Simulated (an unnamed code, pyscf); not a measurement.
cyclic C₃H₃ (SMILES [C]1=CC1) [doublet] -> •HC=C=CH₂, a ring opening on the doublet surface: C–C broken, none formed. PySCF, gas phase, ωB97X-D3(BJ)/def2-SVP geometries. Wave-function energies: unnamed code, frozen core, RHF or UHF references. In kcal/mol, from the reactant's lowest minimum found.

```json
[
 {"level": "B3LYP-D3(BJ)/def2-TZVP", "barrier": "9.73", "reaction energy": "-43.10"},
 {"level": "M06-2X/def2-TZVP", "barrier": "14.92", "reaction energy": "-37.62"},
 {"level": "CCSD(T)/cc-pV(D+d)Z", "barrier": "11.77", "reaction energy": "-38.38"},
 {"level": "CCSDT(Q)/cc-pV(D+d)Z", "barrier": "?", "reaction energy": "?"},
 {"level": "CCSD(T)/cc-pV(T+d)Z", "barrier": "11.31", "reaction energy": "-39.64"},
 {"level": "CCSD(T)/cc-pV(Q+d)Z", "barrier": "?", "reaction energy": "-39.65"}
]
```

Task: Fill in the missing entries.

Result: 
- CCSDT(Q)/cc-pV(D+d)Z, barrier: 11.10
- CCSDT(Q)/cc-pV(D+d)Z, reaction energy: -38.47
- CCSD(T)/cc-pV(Q+d)Z, barrier: 11.32

In cc-pV(D+d)Z, going from CCSD(T) to CCSDT(Q) shifts the barrier by -0.67 and the reaction energy by -0.10 kcal/mol. With HF in the quadruple-zeta basis and the correlation energy extrapolated as X⁻³ from X = 3, 4, CCSD(T) gives 11.34 and -39.71; adding the double-zeta shift gives ΔE‡ = 10.67 and ΔE = -39.81 kcal/mol, without core correlation, relativity or geometry relaxation at these levels. cyclic C₃H₃ (SMILES [C]1=CC1) [doublet] lies 40.17 kcal/mol over HC≡C–CH₂•, which is the product •HC=C=CH₂ written in its other resonance form (propargyl radical; electronic energy, ωB97M-D3(BJ)). One saddle was located; it need not be the lowest between these sides. A UHF reference is spin-contaminated (<S²> up to 1.07).
